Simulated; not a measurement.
The numbers below are computed, except where a source is named.
Mn2+, 23 electrons, occupied as [Ar] 3d5.

Level of theory: non-relativistic Kohn-Sham, PBE, spin-polarised, spherical densities, point nucleus; open shells are filled with parallel spins first (a radial shooting solver on a logarithmic mesh with Libxc functionals).

Energy parts (eV):
| part | energy |
|---|---|
| total | -31290.404 |
| kinetic | 31266.171 |
| electron-nucleus | -73958.146 |
| Hartree | 12801.259 |
| exchange-correlation | -1399.687 |

Orbitals (lengths in bohr, moments of r in powers of bohr; r(max) is where P^2 peaks):
orbital,occ.,eigenvalue (eV),r(max),<r^4>
1s down,1,-6390.842,0.04053,0.00006598
1s up,1,-6390.819,0.04053,0.00006598
2s up,1,-750.2703,0.2353,0.01553
2s down,1,-748.0694,0.2351,0.01538
2p up,3,-645.3691,0.1896,0.01174
2p down,3,-643.7237,0.1893,0.01159
3s up,1,-103.5799,0.7437,1.179
3s down,1,-98.2373,0.7446,1.205
3p up,3,-73.6790,0.7554,1.631
3p down,3,-68.4168,0.7569,1.702
3d up,5,-26.0380,0.7570,6.370
3d down,0,-21.1694,0.7680,8.436

The highest occupied level is 3d up at -26.038 eV. The electron density at the nucleus is 1.056e+04 e/bohr^3. The density falls to 0.001 e/bohr^3 at r = 3.04 bohr. Spin moment in Bohr magnetons: 5. Summed over all electrons, <r^2> = 16.34 bohr^2, which gives a Langevin (diamagnetic) susceptibility term of -12.9 x 10^-6 cm^3/mol.

Timing: the run behind this took 0.22 s of wall time on one thread (processor not recorded).
